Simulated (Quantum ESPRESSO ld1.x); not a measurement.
The numbers below are computed, except where a source is named.
Q: The mean radii <r> (bohr) of the occupied orbitals of an atom or ion are listed with their occupations. Code: ld1.x of Quantum ESPRESSO 7.5. Model: scalar-relativistic Kohn-Sham, LDA (Slater exchange, VWN5 correlation), spin-polarised, spherical densities, point nucleus.

| orbital | occ. | <r> |
|---|---|---|
| 1s up | 1 | 0.01299 |
| 1s down | 1 | 0.01299 |
| 2s up | 1 | 0.05454 |
| 2s down | 1 | 0.05454 |
| 2p up | 3 | 0.05132 |
| 2p down | 3 | 0.05132 |
| 3s up | 1 | 0.1408 |
| 3s down | 1 | 0.1408 |
| 3p up | 3 | 0.1458 |
| 3p down | 3 | 0.1458 |
| 3d up | 5 | 0.1328 |
| 3d down | 5 | 0.1328 |
| 4s up | 1 | 0.3029 |
| 4s down | 1 | 0.3029 |
| 4p up | 3 | 0.3273 |
| 4p down | 3 | 0.3272 |
| 4d up | 5 | 0.3378 |
| 4d down | 5 | 0.3376 |
| 4f up | 7 | 0.3283 |
| 4f down | 7 | 0.3279 |
| 5s up | 1 | 0.6006 |
| 5s down | 1 | 0.5995 |
| 5p up | 3 | 0.6601 |
| 5p down | 3 | 0.6593 |
| 5d up | 3 | 0.7218 |

Name the element and its charge. Open shells, if any, are filled with parallel spins first.

A: Z = 95, americium, charge +24: Am24+ in [Xe] 4f14 5d3. The 1s radius gives Z: for a bare nucleus <r> = (2 gamma + 1)/(2Z) with gamma = sqrt(1 - (Z/c)^2), 0.01285 bohr for Z = 95, and screening makes it slightly larger (0.01299 here). The occupations add up to 71, and the charge is Z minus that.

Time and hardware: the run behind this took 0.98 s of wall time on one thread (processor not recorded).
